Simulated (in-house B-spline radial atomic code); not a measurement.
Ionisation energies along the 69-electron series, configuration 1s2 2s2 2p6 3s2 3p6 3d10 4s2 4p6 4d10 4f14 5s2 5p6 5d3/2(1), as differences of self-consistent energies. Dirac energy differences include first-order Breit, QED and recoil terms. NIST's values go from ground level to ground level; the uncertainty of those that are theory runs from under 0.1 % in few-electron ions to several per cent in heavy many-electron ones. Computed with a B-spline radial code for spherical atoms: Dirac-Hartree-Fock, jj configuration that fills j = l - 1/2 first, finite nuclei.

For ions that NIST doesn't list, the configuration is carried over from the isoelectronic series.

| ion | configuration after | ionisation energy (eV) | IE/(q+1)² (eV) | -ε less Coulomb ΔSCF (eV) | Breit and QED recoil part (eV) | tabulated value (eV) | tabulated kind | computed minus tabulated (eV) |
| --- | --- | --- | --- | --- | --- | --- | --- | --- |
| Ds41+ | [Xe] 4f14 | 1499.7 | 0.85019 | 0.64328 | -1.2362 | 1500 | tabulated theory | -0.3 |
| Rg42+ | [Xe] 4f14 | ? | ? | ? | ? | - | - | - |
| Cn43+ | [Xe] 4f14 | 1625.3 | 0.83954 | 0.65281 | -1.3836 | - | - | - |
| Fl45+ | [Xe] 4f14 | 1755.8 | 0.82977 | 0.66223 | -1.5414 | - | - | - |
| Mc46+ | [Xe] 4f14 | 1822.8 | 0.82518 | 0.66691 | -1.6244 | - | - | - |
| Lv47+ | [Xe] 4f14 | ? | ? | ? | ? | - | - | - |
| Ts48+ | [Xe] 4f14 | 1960.6 | 0.81656 | 0.67618 | -1.7984 | - | - | - |
| Og49+ | [Xe] 4f14 | 2031.3 | 0.8125 | 0.68079 | -1.8896 | - | - | - |

(1) Fill in the row of Rg42+.

(2) Fill in the row of Lv47+.

Answers

(1) ionisation energy (eV): 1561.9; IE/(q+1)² (eV): 0.84475; -ε less Coulomb ΔSCF (eV): 0.64806; Breit and QED recoil part (eV): -1.3086.

(2) ionisation energy (eV): 1891.1; IE/(q+1)² (eV): 0.82079; -ε less Coulomb ΔSCF (eV): 0.67156; Breit and QED recoil part (eV): -1.71.

Timing: 16 timed runs behind this took 0.68 to 1.6 s of wall time each (median 0.97 s), on one thread (processor not recorded).
